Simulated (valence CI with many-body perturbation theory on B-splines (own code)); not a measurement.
## Pa2+ in brief

Method: valence CI with perturbative core correlation (CI+MBPT): three valence electrons over a frozen Dirac-Fock core [Rn], a basis of 8 s, 8 p, 9 d, 9 f, 6 g, 3 h, 2 i functions for each j, with the one-electron correlation potential Σ1, the two-electron term Σ2, the three-electron term Σ3, Breit, model QED; the open f shell's mean field enters the energy denominators; selected CI, second order for the rest, scaled by the run's own slope (own B-spline code, finite nucleus).

With an open or low-lying f shell, different configurations can be misplaced against each other by up to about 5,000 cm⁻¹. No measured levels were compared; by estimate terms of the open shell hold to a few per cent of their energy, and close levels can change places; configurations with another count of f electrons can be misplaced by thousands of cm⁻¹. Core correlation moves these levels by up to 26000 cm⁻¹, and in measured spectra 5 to 20 % of such shifts remained as error; rates that hang on mixing are uncertain with them.

Names give the largest LS component (configuration and term), which can be under half, so a name can repeat, a term be missing and a line seem to break the LS rules; names also repeat where a configuration has a term twice.

Rates and lifetimes use the calculated energies. Strong lines usually hold to 10 to 20 %, long lifetimes can be off by a factor of two.

Problem. What is the ground level?

Solution. 5f²6d ⁴K_11/2, composition 69 % 5f²6d ⁴K + 24 % 5f²6d ²I + 2 % 5f²6d ²H, g = 0.827.

Problem. How well does LS coupling describe the low levels?

Solution. Among the lowest 20 levels the leading LS term, summed over configurations, holds 66 % on average. For single configurations the figures are 60 % in LS and 66 % in jj coupling. Terms mix most in the J = 5/2 level at 6918 cm⁻¹, where the leading one holds 35 %.

Problem. What is the ionisation energy?

Solution. 18.903 eV; NIST lists 18.6 ± 0.4 eV (semi-empirical).

Problem. Where does the other parity begin?

Solution. At 5f³ ⁴I°_9/2, 3547 cm⁻¹.

Problem. How is the term ⁴K of the ground level split?

Solution. J = 11/2 at 0.0, J = 13/2 at 4615, J = 15/2 at 9035, J = 17/2 at 13305 cm⁻¹.

Problem. Name the longest-lived excited levels whose lifetime is computed, and their main decay.

Solution. 5f²6d ²P_1/2 at 6639 cm⁻¹ lives 750 s, mostly by E2 to 5f²6d ⁴G_5/2; 5f²6d ⁴H_7/2 at 3164 cm⁻¹ lives 149 s, mostly by M1 to 5f²6d ⁴G_5/2; 5f²7s ⁴F_3/2 at 7650 cm⁻¹ lives 7.70 s, mostly by M1 to 5f²6d ⁴G_5/2. The lifetime of 5f²6d ²H_9/2 is too uncertain to give, and may be longer. The lifetime of 5f²6d ⁴G_5/2 is too uncertain to give, and may be longer.

Run time: the calculation behind this took 6.3 min of wall time on one thread of Intel Xeon at 2.3 GHz. The host was shared, so the time is rough.
